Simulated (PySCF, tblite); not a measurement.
Isomers of C5H9F3P2. All values are computed: GFN2-xTB (tblite) harmonic vibrations without scaling, gas phase. The method is semi-empirical: single wavenumbers can be off by several per cent or more. Modes of hydrogen on phosphorus can be 10 to 20 % off. One conformer each.

Electronic energies: PBE0/pcSseg-1 single points on the GFN2-xTB geometries (PySCF, gas phase).

```json
{"SMILES": "C=CP(CCP)C(F)(F)F", "electronic energy, lowest = 0 (kcal/mol)": "14.8"}
{"SMILES": "CC[C@@H](C)/P=P/C(F)(F)F", "electronic energy, lowest = 0 (kcal/mol)": "0.9"}
{"SMILES": "CP(C)C/P=C\\C(F)(F)F", "electronic energy, lowest = 0 (kcal/mol)": "4.7"}
{"SMILES": "FC(F)(F)P(CP)C1CC1", "electronic energy, lowest = 0 (kcal/mol)": "12.1"}
{"SMILES": "CC(C)(C)/P=P/C(F)(F)F", "electronic energy, lowest = 0 (kcal/mol)": "0.0"}
{"SMILES": "CP(CCP)C(F)=C(F)F", "electronic energy, lowest = 0 (kcal/mol)": "32.5"}
{"SMILES": "CC(C)C/P=P\\C(F)(F)F", "electronic energy, lowest = 0 (kcal/mol)": "0.6"}
```

Task: How do GFN2-xTB zero-point energies change the relative energies?

Result: 
| SMILES | ZPE (kcal/mol) | of it from modes above 1550 cm⁻¹ | electronic (kcal/mol) | with ZPE, lowest = 0 (kcal/mol) | lowest mode (cm⁻¹) | rings |
| --- | --- | --- | --- | --- | --- | --- |
| CC(C)(C)/P=P/C(F)(F)F | 85.0 | 38.8 | 0.0 | 0.0 | 18i | 0 |
| CC(C)C/P=P\C(F)(F)F | 85.3 | 38.7 | 0.6 | 0.9 | 21 | 0 |
| CC[C@@H](C)/P=P/C(F)(F)F | 85.5 | 38.5 | 0.9 | 1.4 | 4 | 0 |
| CP(C)C/P=C\C(F)(F)F | 82.2 | 38.7 | 4.7 | 1.8 | 24 | 0 |
| FC(F)(F)P(CP)C1CC1 | 81.0 | 36.8 | 12.1 | 8.1 | 44 | 1 |
| C=CP(CCP)C(F)(F)F | 80.0 | 39.0 | 14.8 | 9.8 | 16i | 0 |
| CP(CCP)C(F)=C(F)F | 80.4 | 38.7 | 32.5 | 27.9 | 27 | 0 |

The zero-point energies span 5.5 kcal/mol, from `C=CP(CCP)C(F)(F)F` to `CC[C@@H](C)/P=P/C(F)(F)F`. Slightly imaginary modes are left out of the zero-point energy: `CC(C)(C)/P=P/C(F)(F)F` 17.6i cm⁻¹ and `C=CP(CCP)C(F)(F)F` 16.2i cm⁻¹. The order is unchanged.

Task: And how do the electronic energies of GFN2-xTB itself compare?

Result: `CC(C)(C)/P=P/C(F)(F)F` 0.0; `CC(C)C/P=P\C(F)(F)F` 5.4; `CC[C@@H](C)/P=P/C(F)(F)F` 0.7; `CP(C)C/P=C\C(F)(F)F` 21.2; `FC(F)(F)P(CP)C1CC1` 21.0; `C=CP(CCP)C(F)(F)F` 29.7; `CP(CCP)C(F)=C(F)F` 30.8 kcal/mol, lowest = 0. Against the energies above, taken from the same isomer `CC(C)(C)/P=P/C(F)(F)F`, the largest difference is 16.5 kcal/mol.

Wall times with 19 atoms in the input, where recorded: PBE0/pcSseg-1 NMR shielding in PySCF (7 runs), 41 s to 1.9 min each. They ran on one thread of various Arm Neoverse and Intel Xeon processors (where recorded). The times give a sense of scale. Some hosts were shared with other jobs.
